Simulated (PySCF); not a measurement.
Chain-length series, n-germane amino/cyano (end groups after the name). Gas-phase values, no solvent. One relaxed conformer stands for each flexible species; it need not be the lowest. Strings in code marks are SMILES.

The LUMO from two functionals at the same geometries (PBE0-D3(BJ)/def2-SVP), both in PySCF: PBE-D3(BJ)/def2-TZVP and PBE0-D4/def2-TZVP. 

| species | PBE-D3(BJ)/def2-TZVP (eV) | PBE0-D4/def2-TZVP (eV) |
|---|---|---|
| n = 1 (`N#[C][GeH2][NH2]`) | -1.57 | -0.66 |
| n = 2 (`N#[C][GeH2][GeH2][NH2]`) | -1.42 | -0.58 |
| n = 3 (`N#[C][GeH2][GeH2][GeH2][NH2]`) | -1.64 | -0.81 |
| n = 4 (`[C](#N)[GeH2][GeH2][GeH2][GeH2][NH2]`) | -1.82 | -1.01 |
| n = 5 (`N#[C][GeH2][GeH2][GeH2][GeH2][GeH2][NH2]`) | -1.93 | -1.16 |

Over these rows, drawn at random from the members with no instability flagged (it was tested for open shells, ions and some series alone), PBE minus PBE0-D4: mean -0.83 eV, from -0.91 eV to -0.78 eV.
